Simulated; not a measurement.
Compare A (`[BH2][Sb]([CH3])[CH3]`) with its isomer B (`CB[CH2][SbH2]`).

Computed with an electronic-structure code on PBE0-D4/def2-TZVP structures; ΔE is electronic, products minus reactants. CBS: MP2 limit from def2 TZ/QZ plus the TZ coupled-cluster correction, frozen cores. Functionals use def2-TZVPP. B3LYP here is the variant with VWN-RPA as its local correlation; programs differ in this. def2 core potentials past Kr. For Sb outer-core shells are correlated without core-valence functions, which leaves a few kJ/mol of doubt a bond. One conformer a species, not always the lowest.

Question: Which is lower in electronic energy at CCSD(T)/CBS, and by how much? (Estimate.)

Answer: The calculation gave: B, by 60.1 kJ/mol.

Question: Give E(B) − E(A) in kJ/mol with MP2/def2-TZVPP, HF/def2-TZVPP, B2PLYP, PBE-D4, PBE0-D4, B3LYP-D4, ωB97M-V. (Estimate.)

Answer: the program gave: MP2/def2-TZVPP -62.1, HF/def2-TZVPP -58.8, B2PLYP -64.6, PBE-D4 -71.1, PBE0-D4 -71.8, B3LYP-D4 -68.9, ωB97M-V -72.5. None reverses the order clearly.

Largest T1 diagnostic: 0.014.

In def2-TZVPP, CCSD(T) changes the Hartree–Fock value by −5.5 kJ/mol (the triples alone add −0.2 kJ/mol) and MP2 changes it by −3.3 kJ/mol.

Wall-clock times of runs on species here (12 atoms): PBE-D4/def2-TZVPP single point (2 runs), 1.9 to 2.6 s each; CCSD(T)/def2-TZVPP single point (2 runs), 2 to 3.3 min each. They ran on 4 threads of AMD EPYC 7R43 or Intel Xeon Platinum 8488C. The hosts were shared, and the program was a development build.
